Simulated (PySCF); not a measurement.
# Excitation energy of Po by level of theory

Po [Xe] 4f14 5d10 6s2 6p4 (3P) → Po [Xe] 4f14 5d10 6s1 6p5 (3P), as a difference of total energies. Computed with PySCF 2.14 in aug-cc-pwCVDZ-PP with ECP60MDF (6s5p4d1f, 48 functions), with a scalar-relativistic core potential. Correlated levels: valence: 5s2 5p6 5d10 frozen; valence and next inner shell: nothing frozen outside the core potential. The calculations carry no spin-orbit coupling.

```json
{"method": "UHF", "excitation energy (eV)": "11.923"}
{"method": "LDA", "excitation energy (eV)": "11.444"}
{"method": "PBE", "excitation energy (eV)": "11.316"}
{"method": "PBE0", "excitation energy (eV)": "11.521"}
{"method": "r2SCAN", "excitation energy (eV)": "11.456"}
{"method": "HSE06", "excitation energy (eV)": "11.495"}
{"method": "wB97M-V", "excitation energy (eV)": "11.521"}
{"method": "B3LYP", "excitation energy (eV)": "11.457"}
{"method": "MP2 (valence)", "excitation energy (eV)": "11.147"}
{"method": "MP2 (valence and next inner shell)", "excitation energy (eV)": "11.308"}
{"method": "SCS-MP2 (valence and next inner shell)", "excitation energy (eV)": "11.155"}
```

Q: Estimate what SCS-MP2 (valence) gives.

A: 11.017 eV, closest to MP2 (valence) among the rows shown.

Q: Estimate what r2SCANh gives.

A: 11.524 eV, closest to wB97M-V among the rows shown.

Spin-orbit coupling is strong in these open shells (close to jj coupling). The scalar numbers leave it out and a first-order estimate fails, so it can dominate the gap to the real levels.

The upper state lies above the first ionisation limit, where it may autoionise and the basis confines it.
